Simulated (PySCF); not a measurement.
Compound: C₇H₁₀.
Z-matrix (Å and degrees, GFN2-xTB geometry), rows numbered from 1:
```
C 
C   1  1.3230
C   2  1.5097  1  133.75
C   3  1.5483  2   88.60  1  -179.07
C   4  1.5204  3  115.84  2  -118.29
C   2  1.4631  1  134.62  3  -179.79
C   6  1.3230  2  134.76  1    -2.10
H   1  1.0773  2  121.63  3    -0.08
H   1  1.0767  2  121.63  3   179.83
H   3  1.0890  2  114.70  1   -61.73
H   3  1.0893  2  114.12  1    64.96
H   4  1.0930  3  113.25  2   113.56
H   5  1.0879  4  110.35  3   171.53
H   5  1.0885  4  110.43  3   -68.45
H   5  1.0884  4  110.28  3    51.81
H   7  1.0771  6  121.64  2     0.64
H   7  1.0774  6  121.62  2  -179.40
```

The geometry is computed with GFN2-xTB (gas phase).

Take the most abundant isotopes and a rigid rotor. 

Question: Give the principal moments of inertia and the rotational constants in GHz.

Answer: Ia = 125.75, Ib = 205.08, Ic = 301.32 u·Å²; 505379 MHz·u·Å²/I gives 4019, 2464 and 1677 MHz, that is A = 4.0191, B = 2.4643, C = 1.6772 GHz.

Question: Classify the top.

Answer: An asymmetric top. Ray's parameter κ = (2B − A − C)/(A − C) = -0.328; −1 is the prolate and +1 the oblate limit.

Question: Is it planar, by Δ = Ic − Ia − Ib?

Answer: Not planar: Δ = Ic − Ia − Ib = -29.50 u·Å². For a rigid frame Δ = −2 Σ m c², so Σ m c² = 14.75 u·Å² lies off the ab plane: 6.95 from hydrogen and 7.80 from heavier atoms. The atom farthest from that plane is 1.54 Å away.

Question: Give the other two planar moments, Paa and Pbb, and the rms extents of the mass along the axes.

Answer: Paa = Σ m a² = (Ib + Ic − Ia)/2 = 190.33 and Pbb = Σ m b² = (Ia + Ic − Ib)/2 = 110.99 u·Å². With the mass M = 94.08 u, the rms extents √(P/M) along a, b and c are 1.42, 1.09, 0.40 Å.

Question: Estimate the classical rotational partition function at 10 K, 100 K and 500 K.

Answer: Point group C1, symmetry number σ = 1; q = (√π/σ)·√((kT/h)³/(ABC)), k/h = 20836.6 MHz/K: 1310 at 10 K, 41400 at 100 K, 462000 at 500 K.

No GFN2-xTB frequencies stand behind this structure, so it isn't proved a minimum. No vibrational averaging or centrifugal distortion is included, and the geometry carries the error of its method.

The B3LYP/pcJ-1 indirect spin-spin coupling run behind this (17 atoms in its input) took 1.8 min of wall time on one thread (processor not recorded).
